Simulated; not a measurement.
`N[SiH2]CS[SiH3]` + H₂O → `N[SiH2]CO` + `[SiH3]S`  (formal hydrolysis of a C–S bond)

Program: an electronic-structure code. Geometries: PBE0-D4/def2-TZVP. ΔE: electronic, gas phase. CCSD(T)/CBS adds triple-zeta CCSD(T) − MP2 to the extrapolated MP2 energy (def2 sets, frozen cores). This one scheme is used for every species. Each species was taken in one conformer, which may not be the lowest.

`N[SiH2]CS[SiH3]`:

Cartesian coordinates in Å:
```
N -2.372 0.564 0.673
Si -1.010 0.200 1.650
C 0.501 0.177 0.531
S 0.288 -1.148 -0.704
Si 1.813 -0.587 -2.074
H -3.235 0.859 1.099
H -2.543 0.008 -0.150
H -1.046 -1.110 2.365
H -0.880 1.277 2.667
H 0.580 1.146 0.031
H 1.412 0.002 1.109
H 1.768 -1.562 -3.192
H 1.575 0.790 -2.582
H 3.149 -0.618 -1.422
```

H₂O:

Cartesian coordinates in Å:
```
O 0.054 -0.082 0.377
H 0.422 -0.543 -0.380
H -0.476 0.625 0.003
```

`N[SiH2]CO`:

Cartesian coordinates in Å:
```
N -0.013 1.286 -0.891
Si 0.717 -0.231 -0.478
C -0.439 -0.987 0.803
O -0.837 0.004 1.737
H 0.582 2.082 -1.053
H -0.802 1.308 -1.519
H 2.041 0.105 0.105
H 0.902 -1.169 -1.625
H -1.312 -1.446 0.313
H 0.060 -1.790 1.355
H -0.900 0.837 1.252
```

`[SiH3]S`:

Z-matrix (Å, degrees):
```
Si
S 1 2.137
H 1 1.485 2 111.6
H 1 1.485 2 111.6 3 -122.0
H 1 1.482 2 104.8 3 119.0
H 2 1.344 1 94.7 3 60.9
```

| level | ΔE (kcal/mol) |
| --- | --- |
| HF/def2-QZVPP | 10.1 |
| MP2/def2-QZVPP | 16.7 |

Question: What does CCSD(T)/CBS give? (Estimate.)

Answer: The calculation gave: +14.7 kcal/mol. The listed levels differ from it by -4.6, 2.0 kcal/mol.

Largest T1 diagnostic among the species: 0.011.

From PBE to PBE0 (25 % exact exchange), in def2-TZVPP and without D4, ΔE moves by +1.0 kcal/mol. In def2-TZVPP, CCSD(T) changes the Hartree–Fock value by +3.1 kcal/mol (the triples alone add +0.6 kcal/mol) and MP2 changes it by +5.8 kcal/mol. The D4 term adds +2.8 kcal/mol with B3LYP and +1.6 kcal/mol with PBE0; it sums over pairs of atoms, weighted by their polarisabilities, and B3LYP, whose exchange is more repulsive, gets the larger term.

B3LYP here is the variant with VWN-RPA as its local correlation; programs differ in this.

CCSD(T)/CBS has its own doubt, a few kJ/mol and more with outer-core shells, so smaller differences from it don't rank the levels.

Wall times of runs on species here (3 to 14 atoms): CCSD(T)/def2-QZVPP single point, 1.4 s on 2 threads; MP2/def2-QZVPP single point (3 runs), 3.6 to 33 s each on 2 threads, plus one NVIDIA H100 GPU for one of the runs; CCSD(T)/def2-TZVPP single point (4 runs), 0.3 s to 7.9 min each on 2 threads, plus one NVIDIA H100 GPU for one of the runs; PBE0-D4/def2-TZVP vibrational analysis (3 runs), 0.8 s to 3.1 min each on 2 threads. They ran on AMD EPYC 7R13 or Arm Neoverse V1 (where recorded). Some hosts and some GPUs were shared with other jobs. The program was a development build.
